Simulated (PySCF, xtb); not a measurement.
Si(F)2(Me)2 (C2H6F2Si), SMILES F[Si](C)(F)C.

GFN2-xTB (xtb) at its own geometry gives an orbital gap of 7.21 eV and a dipole moment of 2.96 D.

Geometry: B3LYP-D3(BJ)/def2-SVP.

What does PBE0/def2-TZVP run with PySCF give? (Estimate from the structure and the level; the computed values follow.)

gap 9.91 eV (levels -9.04 and 0.87 eV), dipole 2.54 D.
